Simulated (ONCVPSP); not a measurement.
# Building the ONCV potential for polonium (Po) (PBE, scalar-relativistic).

The input file (ONCVPSP 4.0.1):

```
# ATOM AND REFERENCE CONFIGURATION
# atsym  z   nc   nv     iexc    psfile
  Po 84.00   12    3        4      upf
#
#   n    l    f
    1    0    2.00
    2    0    2.00
    2    1    6.00
    3    0    2.00
    3    1    6.00
    3    2   10.00
    4    0    2.00
    4    1    6.00
    4    2   10.00
    4    3   14.00
    5    0    2.00
    5    1    6.00
    5    2   10.00
    6    0    2.00
    6    1    3.00
#
# PSEUDOPOTENTIAL AND OPTIMIZATION
# lmax
    2
#
#   l,   rc,      ep,       ncon, nbas, qcut
    0    1.75    0.00    4    8    4.00
    1    1.80    0.00    4    7    4.50
    2    1.65    0.00    3    7    7.90
#
# LOCAL POTENTIAL
# lloc, lpopt,  rc(5),   dvloc0
    4    4    1.15   -1.00
#
# VANDERBILT-KLEINMAN-BYLANDER PROJECTORs
# l, nproj, debl
    0    3    0.50
    1    2    2.80
    2    2    3.00
#
# MODEL CORE CHARGE
# icmod, fcfact, rcfact
    0    0.00    0.00
#
# LOG DERIVATIVE ANALYSIS
# epsh1, epsh2, depsh
   -3.00    5.00    0.02
#
# OUTPUT GRID
# rlmax, drl
    6.00    0.01
#
# TEST CONFIGURATIONS
# ncnf
    4
# nvcnf
#   n    l    f
    3
    5    2   10.00
    6    0    2.00
    6    1    4.00
#
    3
    5    2   10.00
    6    0    2.00
    6    1    2.00
#
    3
    5    2   10.00
    6    0    2.00
    6    1    1.00
#
    3
    5    2   10.00
    6    0    2.00
    6    1    0.00
#
```

Command:

```bash
oncvpsp.x < Po.dat > Po.out
```

Resulting log (shortened: citation, most of the input echo, consistency checks and plot data are left out):

```
[... start of the log left out ...]
    5    0    2.00    -6.6328031E+00
    5    1    6.00    -4.2174700E+00
    5    2   10.00    -1.5349734E+00
    6    0    2.00    -9.1808496E-01
    6    1    3.00    -4.7664706E-01

Reference configufation results
  iterations    25
  all-electron total energy (Ha)   -2.21923763D+04

Begin loop to  construct optimized pseudo wave functions
and semi-local pseudopoentials for all angular momenta

WARNING wellstate: negative energy specified for n= 7 l=  0
WARNING scattering state with energy  0.25000000
WARNING will be used for the first projector

   Wellstate for l =  0  n =  7
     eigenvalue =   0.2500
     asymptotic potential =   0.7500
     half-point radius =  3.6449

   Wellstate for l =  0  n =  8
     eigenvalue =   0.7500
     asymptotic potential =   1.2500
     half-point radius =  5.2077

Calculating optimized projector #   1

 for l=   0

    Fraction of norm inside rc  0.364256
    Optimizing pswf for qcut=   3.99 a_B^-1,  ecut=   7.97 Ha
    Residual kinetic energy error=  8.44D-04 Ha
 ERROR pspot:  first pseudo wave function has node,          program will stop
 ERROR pspot: try changing psp parameters for this l
```

The run stopped because the optimised pseudo-wave of the first projector has a node, so the radial equation cannot be inverted for a potential.

The run took about 0.27 s on one core of a shared server CPU.
